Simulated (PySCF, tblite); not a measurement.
C4H9FO2Si.
Numbering: `[CH3:1][O:2][C@@H:3]1[CH2:4][C@H:5]([F:6])[SiH2:7][O:8]1` (hydrogens: H9, H10, H11 on C1; H12 on C3; H13, H14 on C4; H15 on C5; H16, H17 on Si7)

Geometry (GFN2-xTB, Å), atoms numbered from 1 in this order:
```xyz
17
C4H9FO2Si angstrom
C      1.774   -0.668   -1.610
O      1.325   -0.147   -0.378
C      0.208    0.669   -0.476
C     -0.100    1.219    0.922
C     -0.884    0.151    1.679
F     -0.022   -0.636    2.429
Si    -1.679   -0.876    0.257
O     -0.914   -0.047   -0.929
H      0.990   -1.253   -2.100
H      2.091    0.141   -2.279
H      2.622   -1.308   -1.376
H      0.378    1.474   -1.213
H     -0.711    2.115    0.820
H      0.832    1.459    1.431
H     -1.561    0.601    2.411
H     -1.263   -2.268    0.346
H     -3.095   -0.613    0.055
```

Computed, not measured: PBE0/pcSseg-1 in PySCF (dipole) on a GFN2-xTB geometry, gas phase.

Take the most abundant isotopes and a rigid rotor. The values belong to one conformer with, in the numbering `[CH3:1][O:2][C@@H:3]1[CH2:4][C@H:5]([F:6])[SiH2:7][O:8]1`, C1–O2–C3–C4 -177°, O2–C3–C4–C5 -82°, C3–C4–C5–F6 94°, C4–C5–Si7–O8 5°, C5–Si7–O8–C3 19°.

Task: Give the principal moments of inertia and the rotational constants in MHz.

Result: Ia = 206.31, Ib = 343.50, Ic = 414.03 u·Å²; 505379 MHz·u·Å²/I gives A = 2450, B = 1471, C = 1221 MHz.

Task: Classify the top.

Result: An asymmetric top: κ = (2 × 1471 − 2450 − 1221)/(2450 − 1221) = -0.59.

Task: What does the inertial defect say?

Result: Not planar: Δ = Ic − Ia − Ib = -135.78 u·Å². For a rigid frame Δ = −2 Σ m c², so Σ m c² = 67.89 u·Å² lies off the ab plane: 16.57 from hydrogen and 51.32 from heavier atoms. The atom farthest from that plane is 2.25 Å away.

Task: Give the other two planar moments, Paa and Pbb, and the rms extents of the mass along the axes.

Result: Paa = Σ m a² = (Ib + Ic − Ia)/2 = 275.61 and Pbb = Σ m b² = (Ia + Ic − Ib)/2 = 138.42 u·Å². With the mass M = 136.04 u, the rms extents √(P/M) along a, b and c are 1.42, 1.01, 0.71 Å.

Task: Which types of transition are allowed, and where do some lines up to J = 5 fall?

Result: The dipole components are |μa| = 0.37 D, |μb| = 0.97 D, |μc| = 1.33 D. The squared components, which scale the intensities, stand as 0.08 : 0.53 : 1.00 (a : b : c). Some lines, for components of 0.1 D or more:

| type | branch | J(Ka,Kc) | MHz | lower level (cm⁻¹) |
| --- | --- | --- | --- | --- |
| b | Q | 2(2,1) ← 2(1,2) | 3687 | 0.294 |
| c | R | 1(1,0) ← 0(0,0) | 3921 | 0.000 |
| c | Q | 5(3,3) ← 5(2,3) | 4655 | 1.530 |
| b | Q | 5(3,2) ← 5(2,3) | 4776 | 1.530 |
| b | Q | 4(3,1) ← 4(2,2) | 5110 | 1.063 |
| b | Q | 5(2,4) ← 5(1,5) | 5305 | 1.313 |
| c | Q | 3(3,1) ← 3(2,1) | 5339 | 0.693 |
| b | R | 4(2,2) ← 3(3,1) | 5761 | 0.871 |
| b | Q | 4(4,0) ← 4(3,1) | 7631 | 1.234 |
| a | R | 3(1,3) ← 2(1,2) | 7675 | 0.294 |
| a | R | 4(1,4) ← 3(1,3) | 10194 | 0.550 |
| b | R | 4(1,4) ← 3(0,3) | 10725 | 0.532 |
| c | R | 3(2,2) ← 2(1,2) | 11763 | 0.294 |
| a | R | 5(0,5) ← 4(0,4) | 12834 | 0.879 |
| a | R | 5(2,4) ← 4(2,3) | 13366 | 1.044 |
| b | R | 3(3,1) ← 2(2,0) | 13576 | 0.418 |
| a | R | 5(1,4) ← 4(1,3) | 13852 | 0.972 |
| b | R | 4(2,2) ← 3(1,3) | 15391 | 0.550 |
| c | R | 5(1,4) ← 4(0,4) | 16651 | 0.879 |
| b | R | 5(3,3) ← 4(2,2) | 18643 | 1.063 |
| c | R | 5(4,1) ← 4(3,1) | 21187 | 1.234 |
| b | R | 5(4,1) ← 4(3,2) | 21218 | 1.232 |
| b | R | 5(5,0) ← 4(4,1) | 23399 | 1.488 |

Its GFN2-xTB frequencies are all real (lowest 67 cm⁻¹). These are rigid-rotor constants of the computed structure; measured ground-state constants (B0) also hold zero-point vibration. A rigid rotor knows nothing of internal rotation, which can split or shift real lines.

The run took 34 s of wall time on Arm Neoverse V1, one thread, no GPU, shared host. This is the PBE0/pcSseg-1 job that gave the dipole, with the shieldings it also computed.
